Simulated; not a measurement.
The numbers below are computed, except where a source is named.
Ra XXI, configuration [Xe] 4f14. Code: a radial shooting solver on a logarithmic mesh with Libxc functionals. Model: scalar-relativistic Kohn-Sham, LB94 model potential, spin-polarised, spherical densities, finite nucleus; Fermi nuclear charge, rms radius 5.7211 fm.

X-ray form factor f0, the Fourier transform of the density (f0(0) = 68):

sin(theta)/lambda (1/angstrom)  f0 (electrons)
0.05                                    67.804
0.1                                     67.223
0.15                                    66.276
0.2                                     64.996
0.25                                    63.424
0.3                                     61.606
0.4                                     57.446
0.5                                     52.924
0.6                                     48.387
0.8                                     40.132
1                                       33.448
1.25                                    27.062
1.5                                     22.342
2                                       16.569

Time and hardware: the calculation behind this needed 0.42 s on one thread (processor not recorded).
